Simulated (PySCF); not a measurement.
Here is a job for PySCF.
```python
from pyscf import gto, scf, dft

mol = gto.M(
    atom='''
Si   -1.49296222    0.17053097    0.31614310
As    0.75371282   -0.07592101   -0.21903957
H    -2.29367511   -0.77990177   -0.46688108
H    -1.93901103    1.52536083   -0.03432123
H    -1.81909019   -0.04494677    1.73089424
H     0.88634284   -1.32044560    0.60966261
H     1.19438155    0.73789324    0.96294779
''',
    basis='cc-pvdz',
    verbose=3,
)

mf = dft.RKS(mol)
mf.xc = 'b3lyp5'
mf = mf.density_fit(auxbasis='def2-universal-jkfit')
mf.kernel()
```

What does this run give for the dipole moment, Mulliken (on the basis functions themselves) charges in atom order, number of basis functions, HOMO-LUMO gap?


```yaml
dipole_moment: 0.37 D
Mulliken (on the basis functions themselves) charges in atom order: Si1 0.19, As2 0.02, H3 -0.06, H4 -0.06, H5 -0.06, H6 -0.02, H7 -0.02
number_of_basis_functions: 70
HOMO-LUMO gap: 7.68 eV
```
